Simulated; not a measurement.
He, 2 electrons, occupied as [He] (the NIST ground configuration).

All-electron calculation, Dirac Kohn-Sham, HCTH/407, spin-unpolarised, spherical densities, point nucleus. Program: a radial shooting solver on a logarithmic mesh with Libxc functionals.

Energy parts (eV):
| part | energy |
|---|---|
| total | -79.521 |
| kinetic | 77.925 |
| electron-nucleus | -183.431 |
| Hartree | 55.338 |
| exchange-correlation | -29.353 |

Orbitals (lengths in bohr, moments of r in powers of bohr; r(90%) holds 90 % of the orbital's charge):
orbital,occ.,eigenvalue (eV),<r>,r(90%),small-component weight
1s1/2,2,-16.0625,0.9427,1.74,3.81e-05

The highest occupied level is 1s1/2 at -16.063 eV. For comparison, the ionisation energy in NIST's Atomic Spectra Database is 24.587 eV (measured). In exact Kohn-Sham theory the highest level is minus the ionisation energy, but local and semilocal functionals leave it too shallow, through self-interaction and a potential that decays too fast; potentials with the right tail come closer. Summed over all electrons, <r^2> = 2.493 bohr^2, which gives a Langevin (diamagnetic) susceptibility term of -1.97 x 10^-6 cm^3/mol. The density falls to 0.001 e/bohr^3 at r = 2.56 bohr.

Run time: the run behind this took 0.03 s of wall time on one thread (processor not recorded).
